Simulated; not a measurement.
Problem. Neutral californium, 98 electrons, occupied as [Rn] 5f10 7s2 (the NIST ground configuration). Calculated with a radial shooting solver on a logarithmic mesh with Libxc functionals: Dirac Kohn-Sham, PBE, spin-unpolarised, spherical densities, finite nucleus; open shells fill j = l - 1/2 first; Fermi nuclear charge, rms radius 5.84 fm (estimated from 0.836 A^(1/3) + 0.57 fm). Some entries of the table are withheld. Estimate them.

orbital,occ.,eigenvalue (hartree),<1/r> (bohr^-1),<r> (bohr)
1s1/2,2,-4965.065,137.7,0.01240
2s1/2,2,-950.2615,35.37,0.05117
2p1/2,2,-919.6428,35.41,(1)
2p3/2,4,-726.1279,24.53,(2)
3s1/2,2,-244.6063,12.77,0.1336
3p1/2,2,-230.3252,12.70,0.1250
3p3/2,4,-185.0025,9.809,0.1448
3d3/2,4,-162.3944,9.713,0.1244
3d5/2,6,-153.5516,9.171,0.1301
4s1/2,2,-64.51384,5.481,0.2887
4p1/2,2,-57.88967,5.376,0.2858
4p3/2,4,-45.70131,4.387,0.3240
4d3/2,4,-35.18946,4.213,0.3182
4d5/2,6,-33.00158,4.022,0.3293
4f5/2,6,-19.15340,3.778,0.3132
4f7/2,8,-18.55383,3.706,0.3185
5s1/2,2,-14.65757,2.477,0.5903
5p1/2,2,-11.95334,2.366,0.6091
5p3/2,4,-8.85899,1.990,0.6897
5d3/2,4,-4.88957,1.769,(3)
5d5/2,6,-4.42984,1.694,(4)
6s1/2,2,-2.04452,1.029,1.307
6p1/2,2,-1.25069,0.9085,1.462
6p3/2,4,-0.77848,0.7399,1.745
5f5/2,6,-0.17217,1.148,1.185
7s1/2,2,-0.14605,(5),3.948
5f7/2,4,-0.11325,1.106,1.241

Solution. 
(1) 2p1/2 <r> (bohr): 0.04100
(2) 2p3/2 <r> (bohr): 0.05208
(3) 5d3/2 <r> (bohr): 0.7583
(4) 5d5/2 <r> (bohr): 0.7862
(5) 7s1/2 <1/r> (bohr^-1): 0.3170

Run time: the calculation behind this took 0.16 s on one thread (processor not recorded).
